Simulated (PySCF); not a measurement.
Species: Zr(C5H4Me)F3, C₆H₇F₃Zr (singlet state).
Bonds: Zr1–C2, Zr1–C4, Zr1–C5, Zr1–C6, Zr1–C7, Zr1–F15, Zr1–F16, Zr1–F17, C2–C3, C2–C4, C2–C7, C4–C5, C5–C6, C6–C7. Hydrogens: H8, H9, H10 on C3; H11 on C4; H12 on C5; H13 on C6; H14 on C7.

Theory: TDDFT wB97X-D/def2-SVPD, vertical, gas phase, core orbitals frozen in the response, def2 core potentials past Kr (PySCF 2.14.0, density-fitted response routines). Isolated species at its PBE0-D3(BJ)/def2-SVP geometry, gas phase. Spin–orbit coupling is left out.

Orbital energies (eV): HOMO-3 -13.14, HOMO-2 -12.55, HOMO-1 -9.64, HOMO -9.35, LUMO 0.82, LUMO+1 0.86, LUMO+2 1.11.

Task: Among the lowest singlets, which states do these configurations lead, and at what energies: HOMO→LUMO+1, HOMO→LUMO?

Result: 

```json
{"state": "S1", "leading configuration": "HOMO→LUMO", "weight": "0.72", "Δε (eV)": "10.18", "E (eV)": "5.52", "E − Δε (eV)": "-4.65", "f": "0.0029", "other configurations": "H-1→L+1 (23%)"}
{"state": "S2", "leading configuration": "HOMO→LUMO+1", "weight": "0.67", "Δε (eV)": "10.21", "E (eV)": "5.63", "E − Δε (eV)": "-4.58", "f": "0.021", "other configurations": "H-1→L (25%)"}
```

E − Δε runs from -4.65 to -4.58 eV. Among themselves, these states come in the order of their orbital differences. Δε is the difference of the two orbital energies.

H and L stand for HOMO and LUMO. The other states: S3 5.72 eV, f 0.0047, H→L+2 (89%), H-1→L (10%); S4 5.88 eV, f 0.010, H-1→L+1 (52%), H-1→L+2 (31%), H→L (14%); S5 5.93 eV, f 0.082, H-1→L (57%), H→L+1 (26%); S6 5.99 eV, f 0.046, H-1→L+2 (67%), H-1→L+1 (19%), H→L (9%); S7 6.83 eV, f 0.013, H→L+7 (64%), H→L+8 (14%), H-1→L+8 (9%); S8 7.13 eV, f 0.066, H→L+8 (41%), H-1→L+7 (15%), H→L+7 (14%); S9 7.28 eV, f 0.043, H-1→L+8 (50%), H-1→L+7 (18%); S10 7.33 eV, f 0.011, H→L+3 (74%).

Triplets, Tamm–Dancoff:

| state | E (eV) | λ (nm) | main configurations (H = HOMO, L = LUMO) |
| --- | --- | --- | --- |
| T1 | 4.90 | 253.0 | H→L (84%), H→L+1 (8%) |
| T2 | 4.92 | 252.2 | H→L+1 (80%), H→L (8%) |
| T3 | 5.15 | 240.6 | H-1→L (86%) |
| T4 | 5.25 | 236.0 | H-1→L+1 (91%) |

Summed over the main configurations (up to three a state, each over 8%) of all 10 singlets, the electron leaves HOMO with weight 4.83 and HOMO-1 with weight 3.75.

Hardware: one thread of an Arm Neoverse N1, shared host with 64 logical CPUs at a one-minute load of 58. Cost: 4.1 min wall (with the writing of density and orbital grids), 1.6 GiB resident at most.
